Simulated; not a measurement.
All-electron atom: C V in [He]. Method: non-relativistic Kohn-Sham, LDA (Slater exchange, VWN5 correlation), spin-unpolarised, spherical densities, point nucleus; computed with a radial shooting solver on a logarithmic mesh with Libxc functionals.

Radial electron density D(r) = 4 pi r^2 rho(r):

```
   r/bohr * D(r) (the largest magnitude, 5.99, reaches the edge; | marks zero)
 0.009067 |*
 0.009744 |*
  0.01056 |*
  0.01134 | *
  0.01229 | *
  0.01331 | *
  0.01431 | *
   0.0155 |  *
  0.01679 |  *
  0.01804 |   *
  0.01954 |   *
    0.021 |    *
  0.02275 |     *
  0.02465 |     *
  0.02649 |      *
  0.02869 |       *
  0.03108 |        *
   0.0334 |         *
  0.03618 |           *
  0.03889 |            *
  0.04212 |              *
  0.04563 |                *
  0.04904 |                  *
  0.05312 |                    *
  0.05709 |                      *
  0.06185 |                         *
    0.067 |                           *
    0.072 |                              *
  0.07799 |                                 *
  0.08449 |                                    *
   0.0908 |                                      *
  0.09836 |                                         *
   0.1057 |                                            *
   0.1145 |                                              *
    0.124 |                                                 *
   0.1333 |                                                   *
   0.1444 |                                                    *
   0.1564 |                                                     *
   0.1681 |                                                      *
   0.1821 |                                                      *
   0.1957 |                                                     *
    0.212 |                                                    *
   0.2297 |                                                  *
   0.2468 |                                               *
   0.2674 |                                            *
   0.2873 |                                         *
   0.3113 |                                    *
   0.3372 |                                *
   0.3624 |                            *
   0.3925 |                       *
   0.4252 |                   *
    0.457 |               *
    0.495 |            *
    0.532 |         *
   0.5763 |      *
   0.6243 |    *
   0.6709 |  *
   0.7268 | *
   0.7873 |*
   0.8461 |*
   0.9166 *
    0.985 *
    1.067 *
```

D(r) has 1 maximum, at r = 0.175 bohr.

Time and hardware: the calculation behind this needed 0.01 s of wall time on one thread (processor not recorded).
